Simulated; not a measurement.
Program: an electronic-structure code.

Input file:

```yaml
crystal:
  periodic: [false, false, false]
  atoms:
    - { symbol: Ti, position_ang: [0.419873, -0.15759, 0.025767] }
    - { symbol: Cl, position_ang: [0.913367, -0.129704, 2.179159] }
    - { symbol: O, position_ang: [1.903565, -0.06979, -0.928863] }
    - { symbol: H, position_ang: [2.615871, -0.688646, -1.170837] }
    - { symbol: F, position_ang: [-0.589768, 1.207914, -0.392215] }
    - { symbol: F, position_ang: [-0.402316, -1.659998, -0.342913] }
    - { symbol: P, position_ang: [-3.482545, 0.274598, 1.271913] }
    - { symbol: H, position_ang: [-2.861498, -0.76208, 0.485527] }
    - { symbol: H, position_ang: [-4.072399, -0.691089, 2.167066] }
    - { symbol: H, position_ang: [-2.31625, 0.412185, 2.108196] }
magnetization:
  spin_polarized: true
  initial_magnetization: 1
basis:
  gaussian: { orbitals: def2-SVP }
hamiltonian:
  xc: pbe
neb:
  order_check: false
  images: 7
  f_tol: 0.05
  max_iterations: 8
  final_atoms:
    - { symbol: Ti, position_ang: [-0.61874307, -0.39355118, -0.77018638] }
    - { symbol: Cl, position_ang: [0.80864439, 0.82938306, 2.82098664] }
    - { symbol: O, position_ang: [0.80372466, -0.84280421, 0.16338813] }
    - { symbol: H, position_ang: [1.17328273, -0.3446798, 0.93843553] }
    - { symbol: F, position_ang: [-0.58221027, 1.23449487, -1.41276027] }
    - { symbol: F, position_ang: [-1.06567783, -1.63347569, -1.92464331] }
    - { symbol: P, position_ang: [-2.13642382, -0.22125982, 1.19196643] }
    - { symbol: H, position_ang: [-3.38062285, 0.12004906, 0.55851943] }
    - { symbol: H, position_ang: [-2.39872477, -1.627676, 1.32616764] }
    - { symbol: H, position_ang: [-0.47534918, 0.61531972, 2.51092616] }
  initial_path:
    images:
      - { positions_ang: [[0.419873, -0.15759, 0.025767], [0.913367, -0.129704, 2.179159], [1.903565, -0.06979, -0.928863], [2.615871, -0.688646, -1.170837], [-0.589768, 1.207914, -0.392215], [-0.402316, -1.659998, -0.342913], [-3.482545, 0.274598, 1.271913], [-2.861498, -0.76208, 0.485527], [-4.072399, -0.691089, 2.167066], [-2.31625, 0.412185, 2.108196]] }
      - { positions_ang: [[0.31370913, -0.11872714, 0.0173795], [0.68496735, -0.07883395, 2.31215765], [1.87879736, -0.04982898, -0.8593477], [2.49600355, -0.75137219, -1.06350007], [-0.66543474, 1.2707022, -0.45834465], [-0.512419, -1.62648814, -0.40055291], [-3.25795533, 0.20069279, 1.167709], [-2.98039569, -0.80680769, 0.38375255], [-3.71045215, -0.62097946, 2.18029268], [-2.11892049, 0.31744256, 2.12325395]] }
      - { positions_ang: [[0.20754527, -0.07986427, 0.00899199], [0.45656769, -0.0279639, 2.44515629], [1.85402971, -0.02986796, -0.7898324], [2.3761361, -0.81409838, -0.95616313], [-0.74110147, 1.3334904, -0.52447429], [-0.62252199, -1.59297828, -0.45819282], [-3.03336565, 0.12678758, 1.06350501], [-3.09929338, -0.85153538, 0.2819781], [-3.34850529, -0.55086992, 2.19351935], [-1.92159098, 0.22270012, 2.13831189]] }
      - { positions_ang: [[0.1013814, -0.04100141, 0.00060449], [0.22816804, 0.02290615, 2.57815494], [1.82926207, -0.00990694, -0.72031711], [2.25626865, -0.87682457, -0.8488262], [-0.81676821, 1.3962786, -0.59060394], [-0.73262499, -1.55946842, -0.51583272], [-2.80877598, 0.05288236, 0.95930101], [-3.21819106, -0.89626308, 0.18020366], [-2.98655844, -0.48076038, 2.20674603], [-1.72426147, 0.12795768, 2.15336984]] }
      - { positions_ang: [[-0.00478247, -0.00213855, -0.00778301], [-0.00023162, 0.0737762, 2.71115359], [1.80449443, 0.01005407, -0.65080181], [2.1364012, -0.93955076, -0.74148926], [-0.89243495, 1.4590668, -0.65673359], [-0.84272799, -1.52595856, -0.57347263], [-2.58418631, -0.02102285, 0.85509701], [-3.33708875, -0.94099077, 0.07842921], [-2.62461159, -0.41065084, 2.21997271], [-1.52693197, 0.03321524, 2.16842779]] }
      - { positions_ang: [[-0.15827262, -0.09999171, -0.19838385], [0.20198739, 0.26267792, 2.73861185], [1.55430199, -0.2031605, -0.44725433], [1.89562158, -0.79083302, -0.32150807], [-0.81487878, 1.40292382, -0.84574026], [-0.89846545, -1.55283784, -0.9112653], [-2.47224569, -0.07108209, 0.93931437], [-3.34797228, -0.67573081, 0.19845176], [-2.56813988, -0.71490713, 1.99652144], [-1.26403627, 0.17874136, 2.25405238]] }
      - { positions_ang: [[-0.31176277, -0.19784486, -0.3889847], [0.40420639, 0.45157963, 2.76607012], [1.30410955, -0.41637507, -0.24370684], [1.65484197, -0.64211528, 0.09847313], [-0.73732261, 1.34678083, -1.03474693], [-0.95420291, -1.57971712, -1.24905797], [-2.36030506, -0.12114133, 1.02353172], [-3.3588558, -0.41047086, 0.31847432], [-2.51166818, -1.01916342, 1.77307017], [-1.00114057, 0.32426748, 2.33967697]] }
      - { positions_ang: [[-0.46525292, -0.29569802, -0.57958554], [0.60642539, 0.64048135, 2.79352838], [1.0539171, -0.62958964, -0.04015936], [1.41406235, -0.49339754, 0.51845433], [-0.65976644, 1.29063785, -1.2237536], [-1.00994037, -1.60659641, -1.58685064], [-2.24836444, -0.17120058, 1.10774908], [-3.36973932, -0.1452109, 0.43849688], [-2.45519647, -1.32341971, 1.54961891], [-0.73824487, 0.4697936, 2.42530157]] }
      - { positions_ang: [[-0.61874307, -0.39355118, -0.77018638], [0.80864439, 0.82938306, 2.82098664], [0.80372466, -0.84280421, 0.16338813], [1.17328273, -0.3446798, 0.93843553], [-0.58221027, 1.23449487, -1.41276027], [-1.06567783, -1.63347569, -1.92464331], [-2.13642382, -0.22125982, 1.19196643], [-3.38062285, 0.12004906, 0.55851943], [-2.39872477, -1.627676, 1.32616764], [-0.47534918, 0.61531972, 2.51092616]] }
```

Run as:

```bash
$ dft run input.yaml --threads 4 --pin off --max-ram 5120MiB --backend cpu --events-out ev --progress --plain --runs-dir out
```

Q: What happens when this is run?

A: The program refused the input.

```
Error: a molecule whose nuclei and cores have a total charge of 84 cannot have a net charge of 0 together with 1 unpaired electrons
```

Run time: the PBE/def2-SVP path search behind this (10 atoms in its input) lasted 0.03 s of wall time on 4 threads of Intel Xeon 6975P-C (Granite Rapids), with a peak memory of 0.051 GiB. The host was shared, so the time is rough. The program was a development build.
